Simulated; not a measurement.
Basis sets compared for In(PH3)Et3 (C₆H₁₈InP). Total charge 0; singlet. Geometry r2SCAN-D4/def2-SVP. The program on 4 threads of Arm Neoverse V2 on a shared host; times are rough, and most runs start from earlier orbitals.

```xyz
26

In    0.590   -0.350   -0.244
P    -1.758    1.075    0.691
H    -1.890    1.396    2.071
H    -3.065    0.537    0.533
H    -2.067    2.375    0.201
C    -0.515   -1.425   -1.818
C    -1.202   -0.510   -2.829
H    -1.248   -2.091   -1.327
H     0.200   -2.094   -2.330
H    -1.755   -1.070   -3.607
H    -1.934    0.165   -2.349
H    -0.479    0.138   -3.354
C     0.911   -1.318    1.710
C    -0.253   -2.202    2.155
H     1.115   -0.529    2.456
H     1.839   -1.913    1.644
H    -0.081   -2.674    3.142
H    -1.198   -1.635    2.242
H    -0.445   -3.019    1.439
C     1.674    1.509   -0.719
C     1.907    2.408    0.493
H     1.114    2.044   -1.507
H     2.639    1.227   -1.178
H     2.446    3.340    0.239
H     0.958    2.717    0.971
H     2.496    1.899    1.275
```

In the def2 sets In takes a core potential; there is no spin–orbit coupling.

Binding counts from free atoms (In doublet, P quartet, H doublet, C triplet) in the same basis, without a counterpoise term.

```
           level  functions  energy (Eh)  HOMO (eV)  LUMO (eV)  binding per atom (eV)  wall time
 PBE-D4/def2-SVP        218    -770.1376      -4.92      -0.66                   3.72      3.9 s
PBE0-D4/def2-SVP        218    -770.2274      -6.07       0.22                   3.69      6.5 s
```

Estimate the rows for PBE-D4/def2-TZVP (with forces), PBE0-D4/def2-TZVP.


```tsv
level	functions	energy (Eh)	HOMO (eV)	LUMO (eV)	binding per atom (eV)	wall time
PBE-D4/def2-TZVP (with forces)	381	-770.5283	-5.04	-0.98	3.70	9 s
PBE0-D4/def2-TZVP	381	-770.6062	-6.13	-0.08	3.67	15 s
```
